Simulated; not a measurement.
All-electron atom: Te in [Kr] 4d10 5s2 5p4 (the NIST ground configuration). Method: non-relativistic Kohn-Sham, OLYP, spin-polarised, spherical densities, point nucleus; open shells are filled with parallel spins first (spin-orbit coupling, left out, can overturn this in heavy ions); relativity is left out, which matters for an element this heavy; computed with a radial shooting solver on a logarithmic mesh with Libxc functionals.

Normalised radial functions P(r) = r R(r), r in bohr:

```
   r/bohr * 4d down (the largest magnitude, 1.09, reaches the edge; | marks zero)
 0.001497                             *
 0.001997                             *
 0.002685                             *
 0.003581                             *
 0.004776                             *
 0.006421                             *
 0.008564                             *
  0.01151                             *
  0.01536                             *
  0.02065                             *
  0.02754                             |*
  0.03702                             |*
  0.04938                             | *
  0.06586                             |   *
  0.08855                             |      *
   0.1181                             |          *
   0.1588                             |             *
   0.2118                             |              *
   0.2847                             |        *
   0.3798                           * |
   0.5106             *               |
    0.681   *                         |
   0.9083  *                          |
    1.221         *                   |
    1.629                  *          |
     2.19                         *   |
    2.921                            *|
    3.927                             *
    5.237                             *
    7.041                             *
    9.391                             *
```

4d down: eigenvalue -43.881 eV, 1 radial node at r = 0.364 bohr, <r> = 0.959 bohr, 90 % of the charge inside 1.46 bohr.

The run behind this took 0.3 s of wall time on one thread (processor not recorded).
